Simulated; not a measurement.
Total energies of InCl2(OiPr) (C3H7Cl2InO) from the program at PBE-D4/def2-TZVPD, gas phase (1 Eh = 27.2114 eV = 2625.5 kJ/mol). The reference geometry is relaxed at PBE0-D4/def2-SVP.

```csv
state,geometry,energy (Eh)
charge 0 singlet,reference,-1303.90849
charge -1 doublet,reference,-1303.95293
free In atom (doublet),–,-190.11743
free Cl atom (doublet),–,-459.95933
free O atom (triplet),–,-75.01069
free C atom (triplet),–,-37.79605
free H atom (doublet),–,-0.49962
```

In the def2 sets In takes a core potential; there is no spin–orbit coupling.

Work out the vertical electron affinity, to the doublet.

E(charge 0 singlet) − E(charge -1 doublet) = -1303.90849 − (-1303.95293) = 0.04444 Eh = 1.21 eV.

What is the binding energy per atom against free atoms?

Atoms: 1 × (-190.11743) + 2 × (-459.95933) + 1 × (-75.01069) + 3 × (-37.79605) + 7 × (-0.49962) = -1301.93227 Eh. Binding: -1301.93227 − (-1303.90849) = 1.97622 Eh = 53.78 eV, or 3.84 eV for each of 14 atoms (no zero-point energy, no counterpoise term).

At PBE-D4/def2-TZVPD the highest occupied level of the charge -1 doublet lies above zero (up to 1.01 eV). By energy differences its removal costs 1.21 eV (vertical, to the charge 0 singlet, at PBE-D4/def2-TZVPD); a positive level beside a positive removal energy at the same level points to self-interaction error.

Run times: of two timed runs behind this (PBE-D4/def2-TZVPD single point; inputs of 14 atoms), the shorter took 3.3 s of wall time and the longer 12 s, on one NVIDIA H100 GPU, with 2 threads of AMD EPYC 7R13. Launch command: `dft run in.yaml --threads 2 --pin off --events-out ev --progress --plain --max-ram 32768MiB --backend cuda --devices 0, --max-vram 18GiB`. The hosts and some GPUs were shared, and the program was a development build.
